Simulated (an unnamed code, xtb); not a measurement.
Final energies of hexafluorodisilane (drawn as F[Si](F)(F)[Si](F)(F)F), multiplicity 1 in kcal/mol relative to the start "bond Si2-F3 stretched by 0.9 A", each level at its own relaxed geometry (xtb for GFN2-xTB, else the unnamed code in def2-TZVP; the unnamed code runs restricted). A star marks a level that ends at another structure (bonds, symmetry or shape) than PBE0. A few starts can't show that the lowest structure is among them.

The structure taken as zero, at PBE0/def2-TZVP:

```xyz
8

F      1.8765    -0.2378    -1.2473
Si     1.1576    -0.0310     0.1379
F      1.6775     1.3149     0.7677
F      1.5717    -1.2140     1.0905
Si    -1.1576     0.0309    -0.1380
F     -1.5715     1.2142    -1.0902
F     -1.6776    -1.3147    -0.7682
F     -1.8766     0.2374     1.2472
```
Charge 0, spin multiplicity 1.

Some of these ends are very flat (a mode under 20 cm⁻¹), so their symmetry is not resolved and earns no star.

| start | ends at PBE0 as | GFN2-xTB | PBE | PBE0 |
|---|---|---|---|---|
| positions of Si5 and F7 exchanged | complex of F4Si + F2Si (closest contact F···F 3.0 Å), F[Si](F)(F)F.F[Si]F (C1) | 34.7* | 27.2 | 29.4 |
| bond Si2-F3 stretched by 0.9 A | same bonds (D3d) | 0.0 | 0.0 | 0.0 |

* positions of Si5 and F7 exchanged, GFN2-xTB: complex of F4Si + F2Si (closest contact F···F 2.9 Å), F[Si](F)(F)F.F[Si]F (C1); against PBE0: another conformation or arrangement.

positions of Si5 and F7 exchanged at PBE0: Distances between the pieces and their soft modes are only loosely converged.
